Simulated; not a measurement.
Reactions of `C[B]([AlH2])NP`.

Computed with an electronic-structure code on PBE0-D4/def2-TZVP structures; ΔE is electronic, products minus reactants. CCSD(T)/CBS adds triple-zeta CCSD(T) − MP2 to the extrapolated MP2 energy (def2 sets, frozen cores). This one scheme is used for every species, atoms too. For atomizations the MP2-based limit and the directly extrapolated one differ by several kJ/mol either way, and by 10 to 25 for some Ge, Se and Sn compounds, so smaller differences from it don't rank the levels. No spin–orbit coupling; open shells (•) take unrestricted orbitals. Spin–orbit coupling would lower the free atoms: a little for Al, B, C. For Ge outer-core shells are correlated without core-valence functions, so the limit isn't a true one: a few kJ/mol of doubt a bond, and 10 to 20 or more in all where bonds break to atoms. Scalar relativity is left out up to krypton. Each species was taken in one conformer, which may not be the lowest.

Question: Order these by ΔE at CCSD(T)/CBS, lowest first. (Best estimate.)
A. `C[B]([AlH2])NP` + `C[SiH2][SiH2]F` → `C[SiH2][B](C)[AlH2]` + `F[SiH2]NP`
B. `C[B]([AlH2])NP` + `[SiH3][GeH3]` → `C[B]([AlH2])[GeH3]` + `[SiH3]NP`
C. `C[B]([AlH2])NP` → Al• + B• + C• + 8 H• + N• + P•
D. `C[B]([AlH2])NP` + `F[SiH2]F` → `C[B](F)[AlH2]` + `F[SiH2]NP`
E. `C[B]([AlH2])NP` + `CC` → `C[B](C)[AlH2]` + `CNP`
F. `C[B]([AlH2])NP` + `FC[SiH3]` → `C[BH][AlH2]` + `FC[SiH2]NP`
G. `C[B]([AlH2])NP` + `CO[SiH](C)C` → `CO[B](C)[AlH2]` + `C[SiH](C)NP`

Answer: G (+0.26 eV), A (+0.59 eV), D (+0.68 eV), F (+0.77 eV), B (+0.95 eV), E (+1.70 eV), C (+44.08 eV).

Largest T1 diagnostic: 0.018, for Al•.

Wall-clock times of runs on species here (5 to 15 atoms): PBE0-D4/def2-TZVP relaxation (18 runs), 2.6 s to 2.2 min each on 2 to 4 threads, plus one NVIDIA H100 GPU for one of the runs; PBE0-D4/def2-TZVP vibrational analysis (14 runs), 4.1 s to 3.8 min each on 2 to 4 threads. They ran on various AMD EPYC, Arm Neoverse and Intel Xeon processors (where recorded). Some hosts and some GPUs were shared, and the program was a development build.
